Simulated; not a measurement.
Cost and result up the ladder for C₂₄H₄₈O₁₈Sn₆ (started as a model of: [RSn(O)(O2CR')]6, R = Et, R' = Me) (96 atoms). Total charge 0; singlet. Geometry: PBE-D4/def2-SVP.

```xyz
96

Sn   -0.758   -0.183   -2.436
O    -0.951   -1.711   -0.951
Sn   -1.584   -1.642    1.087
O    -1.247    0.359    1.747
Sn   -1.097    2.215    0.685
O    -0.554    1.623   -1.302
O     1.247   -0.359   -1.747
Sn    1.097   -2.215   -0.685
O     0.554   -1.623    1.302
Sn    0.758    0.183    2.436
O     0.951    1.712    0.951
Sn    1.584    1.642   -1.087
C    -2.767   -0.143   -3.253
C    -3.750    0.812   -2.595
O    -0.321   -1.815   -3.884
O     0.978   -3.228   -2.668
C     0.355   -2.880   -3.721
C     0.393   -3.849   -4.886
O     0.018    0.997   -4.158
O     1.752    2.146   -3.240
C     1.007    1.794   -4.211
C     1.314    2.419   -5.557
C    -3.729   -1.623    0.759
C    -4.505   -2.602    1.635
O    -1.498   -3.862    1.035
O     0.448   -4.256   -0.072
C    -0.592   -4.621    0.561
C    -0.758   -6.106    0.809
O    -1.751   -2.145    3.241
O    -0.018   -0.997    4.159
C    -1.006   -1.794    4.211
C    -1.314   -2.419    5.557
C    -3.188    2.773    0.560
C    -3.974    2.459    1.828
O    -0.978    3.228    2.669
O     0.321    1.816    3.884
C    -0.355    2.881    3.721
C    -0.393    3.850    4.886
O    -0.448    4.256    0.071
O     1.498    3.862   -1.035
C     0.593    4.621   -0.561
C     0.758    6.106   -0.809
C     3.188   -2.774   -0.560
C     3.974   -2.459   -1.827
C     2.767    0.144    3.252
C     3.751   -0.811    2.594
C     3.729    1.623   -0.759
C     4.506    2.600   -1.636
H    -2.586    0.100   -4.318
H    -3.094   -1.201   -3.196
H    -4.727    0.807   -3.126
H    -3.959    0.530   -1.543
H    -3.380    1.856   -2.597
H     0.241   -3.317   -5.842
H     1.341   -4.416   -4.890
H    -0.435   -4.578   -4.760
H     0.835    3.420   -5.595
H     2.403    2.567   -5.673
H     0.906    1.803   -6.378
H    -4.040   -0.571    0.922
H    -3.833   -1.849   -0.322
H    -5.592   -2.567    1.405
H    -4.158   -3.642    1.481
H    -4.378   -2.373    2.712
H    -0.198   -6.693    0.059
H    -0.350   -6.340    1.814
H    -1.829   -6.381    0.810
H    -0.845   -3.424    5.592
H    -0.898   -1.808    6.378
H    -2.404   -2.556    5.677
H    -3.148    3.859    0.338
H    -3.590    2.260   -0.334
H    -5.042    2.745    1.712
H    -3.939    1.380    2.082
H    -3.569    3.011    2.699
H    -0.240    3.317    5.842
H     0.435    4.579    4.759
H    -1.342    4.416    4.891
H     0.200    6.693   -0.057
H     1.829    6.381   -0.813
H     0.347    6.340   -1.812
H     3.590   -2.261    0.334
H     3.147   -3.860   -0.340
H     5.042   -2.745   -1.712
H     3.568   -3.009   -2.699
H     3.940   -1.379   -2.081
H     3.094    1.201    3.196
H     2.587   -0.100    4.318
H     4.727   -0.806    3.125
H     3.381   -1.856    2.596
H     3.959   -0.530    1.542
H     3.833    1.850    0.322
H     4.040    0.571   -0.920
H     5.593    2.566   -1.404
H     4.379    2.370   -2.711
H     4.158    3.641   -1.483
```

The program on 11 threads of AMD EPYC 7R13 on a shared host and a whole NVIDIA H100 80GB HBM3. Times are rough, and most runs start from the orbitals of an earlier one. No level here is sound enough to serve as a yardstick. Binding counts from free atoms at the same level (Sn triplet, O triplet, C triplet, H doublet; other spins of the atoms weren't run), without zero-point energy or a counterpoise term.

In the def2 sets Sn takes a core potential; there is no spin–orbit coupling. Correlated methods freeze 66 core orbitals; core or outer-core shells of Sn are correlated, in sets that lack core-valence functions. The rows differ in basis, and correlated rows in double-zeta sets carry the largest basis error. Single mean-field runs in def2-SVP, def2-TZVP are fitted with def2-universal-jkfit.

Correlated methods converge slowly with the basis, most of all in double-zeta sets.

| level | functions | binding energy per atom (eV) |
| --- | --- | --- |
| MP2/def2-SVP | 984 | 4.22 |
| PBE0-D4/def2-TZVP | 1890 | 4.33 |
| PBE0-D4/def2-SVP | 984 | 4.38 |
| r2SCAN-D4/def2-SVP (with forces) | 984 | 4.38 |
| PBE-D4/def2-TZVP | 1890 | 4.45 |
| B97M-V/def2-SVP | 984 | 4.40 |
| PBE-D4/def2-SVP (with forces) | 984 | 4.50 |

Question: Estimate how long each takes.

Answer: PBE-D4/def2-SVP (with forces) 6 s; r2SCAN-D4/def2-SVP (with forces) 7 s; PBE0-D4/def2-SVP 7 s; B97M-V/def2-SVP 8 s; PBE-D4/def2-TZVP 10 s; MP2/def2-SVP 14 s; PBE0-D4/def2-TZVP 17 s. On shared hardware such times vary by a factor of up to 3.
